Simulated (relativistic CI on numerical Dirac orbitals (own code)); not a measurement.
# Sg³³⁺: sensitivity of the levels to the model

Base calculation: Dirac-Coulomb-Breit CI, KLI orbitals optimised for each configuration, QED by a radiative potential, unscaled Slater integrals.

Configurations in the expansion (outside the closed core [Kr] 4d10 4f14): 5s2 5p6 5d5, 5s2 5p6 5d4 5f, 5s2 5p5 5d6, 5s2 5p6 5d3 5f 6s, 5s2 5p6 5d4 6p, 5s2 5p6 5d3 6s 6p, 5s2 5p6 5d3 6s2, 5s2 5p6 5d2 5f 6s2, 5s2 5p6 5d2 6s2 6p, 5p6 5d7, 5p5 5d8. Double excitations out of closed p, d and f shells are left out; levels of such configurations are missing from the list, as are those of other unlisted configurations, and high levels can miss mixing partners.

Variants: (1) QED terms removed. Shifts of the energy above 5s2 5p6 5d5 2D_5/2, in cm⁻¹, for the lowest level and the first level of each name with at least 55 % of one term (blank where a level changes its place among those of its configuration and J or its character, or is not in the variant):

| Level | Base | Δ(1) |
| --- | --- | --- |
| 5s2 5p6 5d5 2D_5/2 | 0 | 0 |
| 5s2 5p6 5d5 2D_3/2 | 298150 | -440 |
| 5s2 5p6 5d5 4G_9/2 | 431275 | -845 |
| 5s2 5p6 5d5 4D_1/2 | 440057 | -848 |
| 5s2 5p6 5d5 2I_13/2 | 443152 | -847 |
| 5s2 5p6 5d5 2G_7/2 | 469685 | -847 |
| 5s2 5p6 5d5 4F_5/2 | 471433 | -846 |
| 5s2 5p6 5d5 2P_3/2 | 547479 | -843 |
| 5s2 5p5 5d6 4H°_13/2 | 1579698 | +1894 |
| 5s2 5p5 5d6 4I°_15/2 | 1610306 | +1904 |

At this charge energies of transitions that change n are usually good to better than 1 %, and those within a shell (Δn = 0) to a few per cent. Terms inside the open d or f shell come out 10 to 20 % too wide with unscaled integrals.

Ionisation energy from the two ground configurations alone: base 1073.28 eV. The NIST ASD value (theoretical) is 1073 eV.

LS names give the leading component of a level, which can be under half, so a name can repeat, a term be missing and a line seem to break the LS rules.

Of two timed runs behind this, the shorter took 1.8 s of wall time and the longer 2.1 s, on one thread of Arm Neoverse N1. The hosts were shared, so the times are rough.
